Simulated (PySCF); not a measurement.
Isomers of C2H8BN.

All values: PBE0/pcSseg-1 (PySCF) at PBE0-D3(BJ)/def2-SVP geometries, gas phase, one conformer each.

(1) Rank by HOMO–LUMO gap, highest first.
A. `[CH3:1][CH2:2][BH:3][NH2:4]` with C1–C2–B3–N4 127°
B. `BN(C)C`
C. `[BH2:1][NH:2][CH2:3][CH3:4]` with B1–N2–C3–C4 118°
D. aminodimethylborane (`CB(C)N`)
E. `[CH2:1]=[CH:2][BH2-:3][NH3+:4]` with C1–C2–B3–N4 -112°

(2) Rank by dipole moment, highest first.
A. aminodimethylborane, `CB(C)N`
B. `[CH3:1][CH2:2][BH:3][NH2:4]` with C1–C2–B3–N4 127°
C. `[BH2:1][NH:2][CH2:3][CH3:4]` with B1–N2–C3–C4 118°
D. `[CH2:1]=[CH:2][BH2-:3][NH3+:4]` with C1–C2–B3–N4 -112°

(3) Rank by the highest IAO charge on any atom, highest value first.
A. `BN(C)C`
B. `[CH3:1][CH2:2][BH:3][NH2:4]` with C1–C2–B3–N4 127°
C. `[CH2:1]=[CH:2][BH2-:3][NH3+:4]` with C1–C2–B3–N4 -112°

Answers

(1) D (9.36 eV), A (8.98 eV), C (8.23 eV), B (7.71 eV), E (6.84 eV).

(2) D (5.51 D), C (2.19 D), B (1.75 D), A (1.38 D).

(3) C (+0.294 e), B (+0.270 e), A (+0.155 e).

All values together:

| SMILES | μ (D) | HOMO (eV) | LUMO (eV) | lowest IAO charge (e) | highest IAO charge (e) | lowest Hirshfeld charge (e) | highest Hirshfeld charge (e) |
| --- | --- | --- | --- | --- | --- | --- | --- |
| BN(C)C | 2.12 | -7.43 | 0.28 | -0.292 (C) | +0.155 (H) | -0.092 (N) | +0.078 (B) |
| C=C[BH2-][NH3+] | 5.51 | -6.77 | 0.07 | -0.415 (N) | +0.294 (H) | -0.130 (C) | +0.168 (H) |
| BNCC | 2.19 | -7.88 | 0.36 | -0.417 (C) | +0.261 (H) | -0.154 (N) | +0.127 (H) |
| CCBN | 1.75 | -8.22 | 0.76 | -0.522 (N) | +0.270 (H) | -0.233 (N) | +0.133 (B/H) |
| CB(C)N | 1.38 | -8.06 | 1.30 | -0.567 (C) | +0.289 (B) | -0.240 (N) | +0.174 (B) |

Conformers: `[CH2:1]=[CH:2][BH2-:3][NH3+:4]` with C1–C2–B3–N4 -112°; `[BH2:1][NH:2][CH2:3][CH3:4]` with B1–N2–C3–C4 118°; `[CH3:1][CH2:2][BH:3][NH2:4]` with C1–C2–B3–N4 127°.

Cost: 5 timed runs behind this (PBE0/pcSseg-1 NMR shielding; inputs of 12 atoms) took 6.7 to 18 s of wall time each (median 15 s), on one thread of various Arm Neoverse and Intel Xeon processors (where recorded). Some hosts were shared with other jobs.
